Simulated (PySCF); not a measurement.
Isomers of C8H12P2.

All values: PBE0/pcSseg-1 (PySCF) at GFN2-xTB geometries, gas phase, one conformer each.

Question: Rank by the highest Hirshfeld charge on any atom, highest value first.
A. `[CH3:1][c:2]1[cH:3][p:4][c:5]([CH:6]([CH3:7])[CH3:8])[p:9][cH:10]1` with P4–C5–C6–C7 62°
B. `[CH3:1][c:2]1[p:3][cH:4][cH:5][c:6]([CH:7]([CH3:8])[CH3:9])[p:10]1` with C5–C6–C7–C8 -61°
C. `[CH3:1][P:2]([CH3:3])[c:4]1[cH:5][cH:6][cH:7][cH:8][c:9]1[PH2:10]` with C1–P2–C4–C5 12°, C8–C9–P10–H -6° and -99°
D. `c1c(C(C)(C)C)cpcp1`

Answer: C (+0.171 e), A (+0.116 e), D (+0.102 e), B (+0.091 e).

Question: Rank by the lowest Hirshfeld charge on any atom, highest value first.
A. `C(c1cpcpc1)(C)(C)C`
B. `[CH3:1][c:2]1[p:3][cH:4][cH:5][p:6][c:7]1[CH:8]([CH3:9])[CH3:10]` with P6–C7–C8–C9 74°
C. `[CH3:1][c:2]1[cH:3][cH:4][c:5]([PH:6][CH2:7][PH2:8])[cH:9][cH:10]1` with C4–C5–P6–C7 -82°, C5–P6–C7–P8 -170°, P6–C7–P8–H 48° and -44°

Answer: B (-0.124 e), C (-0.159 e), A (-0.177 e).

Question: Rank by HOMO–LUMO gap, lowest first.
A. `[CH3:1][P:2]([CH3:3])[c:4]1[cH:5][cH:6][cH:7][cH:8][c:9]1[PH2:10]` with C1–P2–C4–C5 12°, C8–C9–P10–H -6° and -99°
B. `[CH3:1][c:2]1[p:3][cH:4][cH:5][p:6][c:7]1[CH:8]([CH3:9])[CH3:10]` with P6–C7–C8–C9 74°
C. `CC(C)(C)c1ccpcp1`
D. `[CH3:1][c:2]1[cH:3][c:4]([CH:5]([CH3:6])[CH3:7])[p:8][cH:9][p:10]1` with C3–C4–C5–C6 -117°
E. `[CH3:1][c:2]1[cH:3][cH:4][c:5]([PH:6][CH2:7][PH2:8])[cH:9][cH:10]1` with C4–C5–P6–C7 -82°, C5–P6–C7–P8 -170°, P6–C7–P8–H 48° and -44°
F. `[CH3:1][c:2]1[cH:3][cH:4][c:5]([P:6]([CH3:7])[PH2:8])[cH:9][cH:10]1` with C4–C5–P6–C7 117°, C5–P6–P8–H 76° and 168°

Answer: B (4.54 eV), D (4.96 eV), C (5.18 eV), A (5.33 eV), F (5.70 eV), E (6.03 eV).

All values together:

| SMILES | μ (D) | HOMO (eV) | LUMO (eV) | lowest IAO charge (e) | highest IAO charge (e) | lowest Hirshfeld charge (e) | highest Hirshfeld charge (e) |
| --- | --- | --- | --- | --- | --- | --- | --- |
| CC(C)(C)c1ccpcp1 | 2.14 | -7.06 | -1.88 | -0.628 (C) | +0.403 (P) | -0.174 (C) | +0.119 (P) |
| Cc1ccc(PCP)cc1 | 2.15 | -6.61 | -0.58 | -0.611 (C) | +0.360 (P) | -0.159 (C) | +0.112 (P) |
| Cc1pccpc1C(C)C | 1.17 | -6.74 | -2.20 | -0.422 (C) | +0.354 (P) | -0.124 (C) | +0.115 (P) |
| CP(C)c1ccccc1P | 1.60 | -6.01 | -0.69 | -0.613 (C) | +0.522 (P) | -0.168 (C) | +0.171 (P) |
| C#CP1CCP(C=C)CC1 | 2.30 | -5.89 | -0.47 | -0.440 (C) | +0.547 (P) | -0.116 (C) | +0.170 (P) |
| Cc1cpcpc1C(C)C | 2.48 | -6.93 | -1.86 | -0.632 (C) | +0.402 (P) | -0.177 (C) | +0.119 (P) |
| Cc1pccc(C(C)C)p1 | 1.43 | -6.97 | -1.86 | -0.427 (C) | +0.366 (P) | -0.129 (C) | +0.091 (P) |
| Cc1ccc(P(C)P)cc1 | 1.39 | -6.33 | -0.64 | -0.604 (C) | +0.331 (P) | -0.171 (C) | +0.101 (P) |
| Cc1cpc(C(C)C)pc1 | 1.26 | -7.13 | -1.91 | -0.441 (C) | +0.383 (P) | -0.122 (C) | +0.116 (P) |
| Cc1cc(C(C)C)pcp1 | 2.21 | -6.79 | -1.83 | -0.621 (C) | +0.370 (P) | -0.173 (C) | +0.112 (P) |
| CC(C)(C)c1cpcpc1 | 2.27 | -7.23 | -1.93 | -0.639 (C) | +0.414 (P) | -0.177 (C) | +0.102 (P) |
| Cc1ccpc(C(C)C)p1 | 1.19 | -6.94 | -1.84 | -0.429 (C) | +0.359 (P) | -0.122 (C) | +0.108 (P) |

Conformers: `[CH3:1][c:2]1[cH:3][cH:4][c:5]([PH:6][CH2:7][PH2:8])[cH:9][cH:10]1` with C4–C5–P6–C7 -82°, C5–P6–C7–P8 -170°, P6–C7–P8–H 48° and -44°; `[CH3:1][c:2]1[p:3][cH:4][cH:5][p:6][c:7]1[CH:8]([CH3:9])[CH3:10]` with P6–C7–C8–C9 74°; `[CH3:1][P:2]([CH3:3])[c:4]1[cH:5][cH:6][cH:7][cH:8][c:9]1[PH2:10]` with C1–P2–C4–C5 12°, C8–C9–P10–H -6° and -99°; `[CH:1]#[C:2][P:3]1[CH2:4][CH2:5][P:6]([CH:7]=[CH2:8])[CH2:9][CH2:10]1` with C5–P6–C7–C8 32°, C2–P3–C4–C5 -161°, P3–C4–C5–P6 -9°, C4–C5–P6–C7 172°, C5–P6–C9–C10 -60°; `[CH3:1][c:2]1[cH:3][p:4][cH:5][p:6][c:7]1[CH:8]([CH3:9])[CH3:10]` with P6–C7–C8–C9 -80°; `[CH3:1][c:2]1[p:3][cH:4][cH:5][c:6]([CH:7]([CH3:8])[CH3:9])[p:10]1` with C5–C6–C7–C8 -61°; `[CH3:1][c:2]1[cH:3][cH:4][c:5]([P:6]([CH3:7])[PH2:8])[cH:9][cH:10]1` with C4–C5–P6–C7 117°, C5–P6–P8–H 76° and 168°; `[CH3:1][c:2]1[cH:3][p:4][c:5]([CH:6]([CH3:7])[CH3:8])[p:9][cH:10]1` with P4–C5–C6–C7 62°; `[CH3:1][c:2]1[cH:3][c:4]([CH:5]([CH3:6])[CH3:7])[p:8][cH:9][p:10]1` with C3–C4–C5–C6 -117°; `[CH3:1][c:2]1[cH:3][cH:4][p:5][c:6]([CH:7]([CH3:8])[CH3:9])[p:10]1` with P5–C6–C7–C8 -67°.

Timing: 12 timed runs behind this (PBE0/pcSseg-1 NMR shielding; inputs of 22 atoms) took 59 s to 4.5 min of wall time each (median 2.4 min), on one thread of various Arm Neoverse processors (where recorded). Some hosts were shared with other jobs.
